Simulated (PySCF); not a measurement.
A computed series [M(CO3)]+

Computed with PySCF 2.14.0, PBE0, def2-SVP on the ligands, density fitting, scalar-relativistic core potentials, no spin-orbit coupling, vacuum. Each member is relaxed from one template within its symmetry. Distances are means of the shortest metal–ligand contacts, charges and spins Mulliken's. lcecp potentials hold a fixed number of 4f electrons in the core, out of states, spins and gaps.

```json
{"metal": "Tb", "basis on the metal": "lcecp-1-SVP with ECP54", "point group": "C2v", "M–CO3 (Å)": "2.016", "charge on M (e)": "1.48", "strongest infrared band, degenerate modes summed (cm⁻¹)": "2018", "unstable modes (below −25 cm⁻¹)": "0"}
```

Question: Order these by the M–CO3 distance, lowest first.
A. Y, def2-SVP with ECP28
B. Ho, lcecp-1-SVP with ECP56
C. Sm, lcecp-1-SVP with ECP51
D. Yb, lcecp-1-SVP with ECP59
E. Nd, lcecp-1-SVP with ECP49

Answer: D (1.963), A (1.987), B (1.993), C (2.051), E (2.063).

Question: What else do they give?

Answer: 
| metal | basis on the metal | point group | M–CO3 (Å) | charge on M (e) | strongest infrared band, degenerate modes summed (cm⁻¹) | unstable modes (below −25 cm⁻¹) |
| --- | --- | --- | --- | --- | --- | --- |
| Y | def2-SVP with ECP28 | C2v | 1.987 | 1.40 | 2017 | 0 |
| Nd | lcecp-1-SVP with ECP49 | C2v | 2.063 | 1.48 | 2014 | 0 |
| Sm | lcecp-1-SVP with ECP51 | C2v | 2.051 | 1.50 | 2014 | 0 |
| Ho | lcecp-1-SVP with ECP56 | C2v | 1.993 | 1.47 | 2020 | 0 |
| Yb | lcecp-1-SVP with ECP59 | C2v | 1.963 | 1.46 | 2023 | 0 |

From Nd to Yb the M–CO3 distance shrinks by 0.10 Å, the lanthanide contraction.

One start shape was tried for each, so a minimum needn't be the lowest isomer.
